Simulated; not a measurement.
Reaction (formal exchange of groups at a Ga–C bond): `[SiH3]C[CH2][GaH2]` + HBr → `[GaH3]` + `[SiH3]CCBr`

Gas-phase electronic energies from the program, PBE0-D4/def2-TZVP geometries. CCSD(T)/CBS adds triple-zeta CCSD(T) − MP2 to the extrapolated MP2 energy (def2 sets, frozen cores). DFT in def2-TZVPP. HSE06 is defined as in plane-wave codes. For Br, Ga outer-core shells are correlated without core-valence functions, which leaves a few kJ/mol of doubt a bond. Scalar relativity is left out up to krypton. One conformer a species, not always the lowest.

(1) Is it downhill or uphill in electronic energy at CCSD(T)/CBS, and by how much? (Estimate.)

(2) What do these levels give: r2SCANh-D4, HSE06-D4, CAM-B3LYP-D4, ωB97M-V, PBE, revPBE, BHLYP, CAM-B3LYP, MP2/def2-SVP, CCSD(T)/def2-SVP, MP2/def2-TZVPP, SCS-MP2/def2-TZVPP? (Estimate.)

(3) What do rigid-rotor, harmonic-oscillator terms from PBE0-D4/def2-TZVP frequencies (298.15 K, 1 bar) make of the CCSD(T)/CBS value? (An estimate is asked.)

Largest T1 diagnostic among the species: 0.013.

Results:

(1) The program gave: Uphill: ΔE = +40.3 kJ/mol.

(2) Computed: r2SCANh-D4 35.9, HSE06-D4 36.3, CAM-B3LYP-D4 30.6, ωB97M-V 34.3, PBE 31.6, revPBE 24.2, BHLYP 21.1, CAM-B3LYP 25.9, MP2/def2-SVP 36.5, CCSD(T)/def2-SVP 35.6, MP2/def2-TZVPP 39.3, SCS-MP2/def2-TZVPP 31.7 kJ/mol.

(3) The calculation gave: ΔZPE = +1.3 kJ/mol, ΔH = +41.5 kJ/mol, ΔS = 13 J/(mol·K), ΔG = +37.5 kJ/mol.

Leaving LDA and LC-ωPBE aside and taking each functional with its dispersion term where it has one, the values, not all of them listed here, spread over 9.4 kJ/mol, from B2PLYP to PBE-D4. LDA lies +18.0 kJ/mol from PBE without D4. The D4 term adds +8.4 kJ/mol with B3LYP and +4.5 kJ/mol with PBE0; it sums over pairs of atoms, weighted by their polarisabilities, and B3LYP, whose exchange is more repulsive, gets the larger term.

B3LYP here is the variant with VWN-RPA as its local correlation; programs differ in this.

Wall times of runs on species here (2 to 13 atoms): HSE06-D4/def2-TZVPP single point, 1 s on 2 threads; LC-wPBE/def2-TZVPP single point (3 runs), 0.55 to 4 s each on 2 to 4 threads; B97M-V/def2-TZVPP single point (4 runs), 1.4 to 14 s each on 2 to 4 threads; PBE0-D4/def2-TZVP vibrational analysis (4 runs), 3.5 s to 3.8 min each on 2 to 4 threads. They ran on various AMD EPYC and Arm Neoverse processors (where recorded). Some hosts were shared, so the times are rough. The program was a development build.
